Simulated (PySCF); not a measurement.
O₃Re (SMILES [O]=[Re](=[O])=[O]), doublet, at a GFN2-xTB geometry (such geometries of metal compounds can be far from the true shape) (the multiplicity is a formal guess) (core potentials on Re).

Here is a job for PySCF.
```python
from pyscf import gto, scf, dft

mol = gto.M(
    atom='''
Re    0.000000   -0.000000    0.000000
O    -1.116207   -1.212213   -0.079511
O    -0.144964    1.320283   -0.978539
O     1.261172   -0.108071    1.058049
''',
    basis='def2-svp',
    ecp={'Re': 'def2-svp'},
    charge=0,
    spin=1,
    verbose=4,
)

mf = dft.UKS(mol)
mf.xc = 'pw91,pw91'
mf.kernel()
```

Q: What total energy does PW91/def2-SVP in PySCF give?

A: -303.8676 Eh

Q: What is the computed nuclear repulsion energy (PW91/def2-SVP)?

A: 151.0305 Eh

Q: What is the computed <S^2> (PW91/def2-SVP)?

A: 0.755

Q: Give the Mulliken (on the basis functions themselves) charges in atom order at the level PW91/def2-SVP.

A: Re1 0.86, O2 -0.29, O3 -0.29, O4 -0.29

Q: What is the computed number of basis functions (PW91/def2-SVP)?

A: 74

Q: Predict the dipole moment from PW91/def2-SVP.

A: 0.00 D

These values belong to the state on which the SCF converged, which isn't shown to be the lowest.
